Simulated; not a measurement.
Cr II, 23 electrons, occupied as [Ne] 3s2 3p5 3d5 4s1 (not the ground configuration). All-electron calculation, Dirac Kohn-Sham, BLYP, spin-unpolarised, spherical densities, point nucleus; open shells fill j = l - 1/2 first. Program: a radial shooting solver on a logarithmic mesh with Libxc functionals.

Radial electron density D(r) = 4 pi r^2 rho(r):

r (bohr),D(r) (e/bohr)
0.007975,5.400
0.009136,6.676
0.01038,8.091
0.0119,9.836
0.01363,11.83
0.01549,13.93
0.01775,16.35
0.02033,18.90
0.0233,21.46
0.02648,23.76
0.03033,25.92
0.03475,27.58
0.0395,28.53
0.04525,28.77
0.05184,28.18
0.05892,26.96
0.06751,25.23
0.07734,23.46
0.08861,22.17
0.1007,21.83
0.1154,22.66
0.1322,24.66
0.1502,27.18
0.1721,29.74
0.1972,31.20
0.2241,30.83
0.2568,28.29
0.2942,23.93
0.3371,18.79
0.3831,14.45
0.4389,11.43
0.5028,10.45
0.5715,11.02
0.6547,12.23
0.7501,12.97
0.8526,12.61
0.9768,11.08
1.119,8.798
1.282,6.402
1.457,4.469
1.669,2.954
1.913,1.964
2.174,1.378
2.491,0.9709
2.853,0.6795
3.243,0.4636
3.715,0.2832
4.257,0.1534
4.877,0.07156
5.543,0.02968
6.35,0.009561
7.275,0.002452
8.269,0.0005386

D(r) has 3 maxima, at r = 0.0438, 0.205, 0.768 bohr, and minima at 0.0983, 0.503 bohr, inside which lie 2.13, 10.62 electrons.

The calculation behind this took 0.09 s (wall time) on one thread (processor not recorded).
